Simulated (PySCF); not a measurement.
Calculation: PBE0-D3(BJ)/def2-TZVP in PySCF.

```python
import json, numpy as np
from pyscf import gto, dft
from fastk import lowrank_exchange
atoms = """
B     -0.349376     0.025191     0.042304
Ge     1.275308    -0.443557     1.010773
H     -0.990445    -0.828886    -0.510798
H     -0.775538     1.148943     0.086014
H      0.840052     0.098308    -0.628293
"""
def scf(charge, spin, dm0=None):
    mol = gto.M(atom=atoms, basis='def2-tzvp', ecp={}, charge=charge, spin=spin, verbose=4, max_memory=1680)
    mf = dft.KS(mol, xc='pbe0').density_fit(auxbasis="def2-universal-jkfit")
    mf.disp = 'd3bj'
    mf.grids.level = 3
    mf.conv_tol = 1e-8
    mf.max_cycle = 60
    mf.kernel(dm0)
    if not mf.converged:
        mf = mf.newton().run(mf.mo_coeff, mf.mo_occ).undo_soscf()
    return mf
mf = scf(0, 0)
lowrank_exchange(mf)  # same exchange matrices as the stock routine, built faster for response steps
e, occ = np.ravel(mf.mo_energy), np.ravel(mf.mo_occ)
ev = 27.211386245988
occupied, empty = np.sort(e[occ > 0]) * ev, np.sort(e[occ == 0]) * ev
print("highest occupied levels (eV):", np.round(occupied[-6:], 3))
print("lowest empty levels (eV):", np.round(empty[:6], 3))
res = dict(converged=bool(mf.converged), energy=mf.e_tot, dispersion=float(mf.get_dispersion()) if mf.do_disp() else 0.0, nlc=bool(mf.do_nlc()), nao=mf.mol.nao, cycles=mf.cycles,
           occupied=occupied[-8:].tolist(), empty=empty[:8].tolist(), dipole=mf.dip_moment().tolist(), s2=float(mf.spin_square()[0]),
           mulliken=mf.mulliken_pop(verbose=3)[1].tolist(), meta_lowdin=mf.mulliken_meta(verbose=3)[1].tolist())
mf.grids = dft.gen_grid.Grids(mf.mol).set(level=1).build()  # coarser grid for the response steps
res["stable_to_uks"] = bool(mf.stability(internal=False, external=True, return_status=True)[3])
json.dump(res, open("result.json", "w"))
```

Output (fastk is a local helper that only speeds up exchange builds; the second block of atomic charges is the meta-Löwdin one):

```
nuclear repulsion = 72.3531599957971
number of shells = 39
number of NR pGTOs = 170
number of NR cGTOs = 97
basis = def2-tzvp
ecp = {}

******** <class 'pyscf.df.df_jk.DFRKS'> ********
method = DFRKS
initial guess = minao
damping factor = 0
level_shift factor = 0
DIIS = <class 'pyscf.scf.diis.CDIIS'>
diis_start_cycle = 1
diis_space = 8
diis_damp = 0
SCF conv_tol = 1e-08
SCF conv_tol_grad = None
SCF max_cycles = 60
direct_scf = False
XC library pyscf.dft.libxc version 7.1.2
    S. Lehtola, C. Steigemann, M. J. T. Oliveira, and M. A. L. Marques,  SoftwareX 7, 1–5 (2018)
XC functionals = pbe0
    C. Adamo and V. Barone,  J. Chem. Phys. 110, 6158 (1999)
    M. Ernzerhof and G. E. Scuseria,  J. Chem. Phys. 110, 5029 (1999)
radial grids:
    Treutler-Ahlrichs [JCP 102, 346 (1995); DOI:10.1063/1.469408] (M4) radial grids

becke partition: Becke, JCP 88, 2547 (1988); DOI:10.1063/1.454033
grids dens level: 3
symmetrized grids: False
small_rho_cutoff = 0
Initial guess from minao.
tot grids = 64112
******** <class 'pyscf.df.df.DF'> ********
auxbasis = def2-universal-jkfit
Calc dispersion correction with DFTD3.
Parameters: xc=pbe0, version=d3bj, atm=False
init E= -2102.64345977791
  HOMO = -0.228209909249601  LUMO = -0.121342620677293  gap/eV = 2.90801
cycle= 1 E= -2103.20761990332  delta_E= -0.564  |g|= 0.717  |ddm|= 1.64
  HOMO = -0.221055332253739  LUMO = -0.140211242009594  gap/eV = 2.19988
cycle= 2 E= -2103.0731808098  delta_E= 0.134  |g|= 1.01  |ddm|= 1.22
  HOMO = -0.229099122111851  LUMO = -0.104762899563241  gap/eV = 3.38336
cycle= 3 E= -2103.29130140887  delta_E= -0.218  |g|= 0.075  |ddm|= 0.818
  HOMO = -0.235367316269834  LUMO = -0.114176229885306  gap/eV = 3.29778
cycle= 4 E= -2103.29356145765  delta_E= -0.00226  |g|= 0.0348  |ddm|= 0.13
  HOMO = -0.236795905063369  LUMO = -0.112041946716152  gap/eV = 3.39473
cycle= 5 E= -2103.29404245918  delta_E= -0.000481  |g|= 0.00623  |ddm|= 0.0359
  HOMO = -0.235376376467356  LUMO = -0.110876205154598  gap/eV = 3.38782
cycle= 6 E= -2103.29405326514  delta_E= -1.08e-05  |g|= 0.00154  |ddm|= 0.00828
  HOMO = -0.235574779672278  LUMO = -0.110984498884525  gap/eV = 3.39027
cycle= 7 E= -2103.29405406713  delta_E= -8.02e-07  |g|= 0.000275  |ddm|= 0.00176
  HOMO = -0.235593313558233  LUMO = -0.111002985838853  gap/eV = 3.39028
cycle= 8 E= -2103.29405411807  delta_E= -5.09e-08  |g|= 0.000125  |ddm|= 0.000653
  HOMO = -0.235587540361497  LUMO = -0.110995348025945  gap/eV = 3.39033
cycle= 9 E= -2103.29405412473  delta_E= -6.66e-09  |g|= 2.14e-05  |ddm|= 0.000156
  HOMO = -0.235589168520365  LUMO = -0.110995141121359  gap/eV = 3.39038
Extra cycle  E= -2103.29405412495  delta_E= -2.17e-10  |g|= 1.77e-05  |ddm|= 5.93e-05
converged SCF energy = -2103.29405412495
highest occupied levels (eV): [-33.921 -16.473 -11.812  -9.618  -9.3    -6.411]
lowest empty levels (eV): [-3.02  -1.453  1.419  2.15   2.469  3.232]
Calc dispersion correction with DFTD3.
Parameters: xc=pbe0, version=d3bj, atm=False
Dipole moment(X, Y, Z, Debye):  1.11925, -0.41559,  0.97428
 ** Mulliken atomic charges  **
charge of    0B =     -0.28774
charge of    1Ge =      0.14139
charge of    2H =      0.03614
charge of    3H =      0.03613
charge of    4H =      0.07408
 ** Mulliken atomic charges  **
charge of    0B =     -0.55845
charge of    1Ge =      0.38030
charge of    2H =      0.05318
charge of    3H =      0.05318
charge of    4H =      0.07179
tot grids = 20016
rhf_real2complex: lowest eigs of H = [0.05657639 0.11743553 0.1669985 ]
<class 'pyscf.df.df_jk.DFRKS'> wavefunction is stable in the real -> complex stability analysis
rhf_external: lowest eigs of H = [0.01838185 0.06809843 0.12182769]
<class 'pyscf.df.df_jk.DFRKS'> wavefunction is stable in the RHF/RKS -> UHF/UKS stability analysis
```

Cost: roughly 9 core-seconds.
